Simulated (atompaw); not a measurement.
Logarithmic derivatives: Zn, PAW (atompaw)

```json
{
 "Element": "zinc (Zn)",
 "Generator": "atompaw 4.2.0.5",
 "Type": "PAW",
 "Functional": "PBEsol",
 "Relativity": "scalar-relativistic",
 "Frozen core": "[Ar]",
 "Valence charge": "12",
 "Reference configuration": "3d10 4s1.5 4p0 (charge +0.5)",
 "Partial waves": "4s (bound): rc 1.90 bohr; 4s channel at 2.35 Ry: rc 1.90 bohr; 4p (bound, empty): rc 2.15 bohr; 4p channel at 2.05 Ry: rc 2.15 bohr; 3d (bound): rc 1.45 bohr; 3d channel at 2.3 Ry: rc 1.45 bohr",
 "Local potential": "ultrasoft scheme with l = 3 at 0 Ry, radius 1.80 bohr",
 "Core correction": "smooth core density matched at 1.85 bohr",
 "Augmentation charge": "sinc compensation charge, radius 1.75 bohr; PAW radius 2.15 bohr; waves and projectors: custom rrkj gramschmidtortho"
}
```

The phase is arctan(r·u′/u) with u = r·R(r), unwrapped; energies in Ry, scanned from -3 to 5 Ry. A pole is an energy at which the radial function vanishes at the test radius. The pseudo phase is shifted by a multiple of π to meet the all-electron one at the reference energy, and phase errors are pseudo minus all-electron; the curves can meet again beyond the range given. Levels narrower than the energy grid can be missing from the lists of poles.

```json
{"channel": "s", "radius (bohr)": "2.16", "reference energy (Ry)": "-0.72", "poles, all-electron": "2.07", "poles, pseudo": "2.07", "unbroken range about the reference energy with phases within 0.05 rad": "the whole range", "phase error 1 Ry above the reference energy (rad)": "-0.000"}
{"channel": "p", "radius (bohr)": "2.16", "reference energy (Ry)": "-0.31", "poles, all-electron": "3.41", "poles, pseudo": "3.40", "unbroken range about the reference energy with phases within 0.05 rad": "the whole range", "phase error 1 Ry above the reference energy (rad)": "-0.000"}
{"channel": "d", "radius (bohr)": "2.16", "reference energy (Ry)": "-1.09", "poles, all-electron": "-0.93", "poles, pseudo": "-0.93", "unbroken range about the reference energy with phases within 0.05 rad": "the whole range", "phase error 1 Ry above the reference energy (rad)": "-0.000"}
```

Phases in the p channel:

| E (Ry) | all-electron | pseudo |
| --- | --- | --- |
| -3.00 | 1.266 | 1.264 |
| -2.52 | 1.230 | 1.229 |
| -2.04 | 1.182 | 1.181 |
| -1.56 | 1.110 | 1.109 |
| -1.08 | 0.993 | 0.993 |
| -0.60 | 0.779 | 0.778 |
| -0.12 | 0.328 | 0.328 |
| 0.36 | -0.421 | -0.422 |
| 0.84 | -0.969 | -0.969 |
| 1.32 | -1.231 | -1.231 |
| 1.80 | -1.369 | -1.369 |
| 2.28 | -1.453 | -1.453 |
| 2.76 | -1.512 | -1.512 |
| 3.24 | -1.557 | -1.557 |
| 3.72 | -1.594 | -1.595 |
| 4.20 | -1.627 | -1.630 |
| 4.68 | -1.659 | -1.665 |

Timing: the atompaw run behind this took 2.8 s of wall time on one thread (processor not recorded).
